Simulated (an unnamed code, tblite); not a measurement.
Removing and adding an electron: AuMe3(PF3) (C3H9AuF3P). Charge 0, multiplicity 1. Geometry: PBE-D4/def2-SVP. The unnamed code, gas phase; energy differences of separate SCF runs; the oxidised species was run as a doublet alone; the reduced species was run as a doublet alone.

```xyz
17

Au   -0.0102   -0.0022    0.1084
C     1.5919   -1.0738   -0.8693
H     2.4072   -0.3634   -1.1191
H     1.2783   -1.5893   -1.8000
H     1.9896   -1.8351   -0.1712
C     0.8355   -0.5068    1.9328
H     0.3925    0.0921    2.7485
H     1.9281   -0.3452    1.8711
H     0.6306   -1.5836    2.0939
C    -1.5430    1.0410    1.1796
H    -1.0813    1.8901    1.7231
H    -1.9931    0.3515    1.9214
H    -2.3456    1.4331    0.5251
P    -0.8447    0.5075   -2.0026
F    -2.2064    1.3260   -2.2148
F    -1.1448   -0.7196   -2.9863
F     0.1154    1.3778   -2.9406
```

In the def2 sets Au takes a core potential; there is no spin–orbit coupling. The xTB rows come from tblite.

```
            level  −HOMO (eV)  vertical IE (eV)  −LUMO (eV)  vertical EA (eV)  HOMO–LUMO gap (eV)  IE − EA (eV)                       remarks
         GFN1-xTB       11.26             14.12        7.99              5.11                3.28          9.01                             –
         GFN2-xTB        9.83             12.72        7.00              4.44                2.83          8.28                             –
  PBE-D4/def2-SVP        5.69                 –        2.04             -0.42                3.65             –  HOMO above zero (-1 doublet)
PBE0-D4/def2-TZVP        6.84              8.59        1.48                 –                5.37             –                             –
```

Question: Estimate the rows for PBE-D4/def2-TZVP, r2SCAN-D4/def2-TZVP, PBE0-D4/def2-SVP.

Answer: 
| level | −HOMO (eV) | vertical IE (eV) | −LUMO (eV) | vertical EA (eV) | HOMO–LUMO gap (eV) | IE − EA (eV) | remarks |
| --- | --- | --- | --- | --- | --- | --- | --- |
| PBE-D4/def2-TZVP | 5.82 | 8.54 | 2.28 | – | 3.55 | – | – |
| r2SCAN-D4/def2-TZVP | 5.99 | 8.46 | 2.10 | – | 3.89 | – | – |
| PBE0-D4/def2-SVP | 6.76 | – | 1.31 | -0.33 | 5.45 | – | HOMO above zero (-1 doublet) |

   A HOMO above zero means that the electron is unbound at that level or that self-interaction error raises the level; the energy of removing that electron tells which. Raw xTB energy differences between charge states are shifted by several eV; the methods need an empirical correction for them. Sets without diffuse functions give affinities that are too small. A negative affinity means that the extra electron isn't bound; its size then hangs on the basis.

Wall-clock times with 17 atoms in the input: PBE-D4/def2-SVP single point in the unnamed code (2 runs), 4.4 to 10 s each on 4 threads; PBE-D4/def2-TZVP single point in the unnamed code (2 runs), 8.5 to 17 s each on 4 threads; PBE0-D4/def2-SVP single point in the unnamed code (2 runs), 7.5 to 23 s each on 4 threads; r2SCAN-D4/def2-TZVP single point in the unnamed code (2 runs), 18 to 36 s each on 4 threads; PBE0-D4/def2-TZVP single point in the unnamed code (2 runs), 24 to 51 s each on 4 threads. They ran on Arm Neoverse N1. The times give a sense of scale, and aren't a controlled comparison. The hosts were shared, so the times are rough. The unnamed code was a development build.
